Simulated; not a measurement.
Results of a calculation; reference values are marked as such.
All-electron atom: Fm II in [Rn] 5f12 7s1.

Code: a radial shooting solver on a logarithmic mesh with Libxc functionals. Model: scalar-relativistic Kohn-Sham, exchange-only PBE, spin-unpolarised, spherical densities, finite nucleus; Fermi nuclear charge, rms radius 5.89 fm (estimated from 0.836 A^(1/3) + 0.57 fm).

Energy parts (Ry):
total: -69372.2425
kinetic: 84771.9720
electron-nucleus: -178529.1152
Hartree: 25472.4835
exchange: -1087.5829

Orbitals (lengths in bohr, moments of r in powers of bohr):
orbital  occ.  eigenvalue (Ry)   <1/r>
1s          2        -10478.47   143.7
2s          2        -2025.204   33.95
2p          6        -1628.169   26.91
3s          2        -524.8397   12.40
3p          6        -416.6864   10.45
3d         10        -334.5899   9.593
4s          2        -140.1625   5.436
4p          6        -104.9556   4.666
4d         10        -73.67913   4.208
4f         14        -42.04488   3.869
5s          2        -32.44485   2.517
5p          6        -21.15094   2.136
5d         10        -10.44748   1.794
5f         12         -0.78268   1.208
6s          2         -4.81322   1.060
6p          6         -2.25246  0.8026
6d          0         -0.40950  0.4039
7s          1         -0.66498  0.3483
7p          0         -0.35993  0.2392

The highest occupied level is 7s at -9.048 eV. The electron density at the nucleus is 1.368e+07 e/bohr^3 (large components only). The density falls to 0.001 e/bohr^3 at r = 4.38 bohr. Summed over all electrons, <r^2> = 68.08 bohr^2, which gives a Langevin (diamagnetic) susceptibility term of -53.9 x 10^-6 cm^3/mol. For comparison, the ionisation energy in NIST's Atomic Spectra Database is 12.4 eV (semi-empirical). In exact Kohn-Sham theory the highest level is minus the ionisation energy, but local and semilocal functionals leave it too shallow, through self-interaction and a potential that decays too fast; potentials with the right tail come closer.

Beside tabulated values, note that spin-unpolarised runs miss the spin-polarisation part of the exchange energy of open shells, and scalar-relativistic runs lack spin-orbit coupling.

Run time: the run behind this took 0.2 s (wall time) on one thread (processor not recorded).
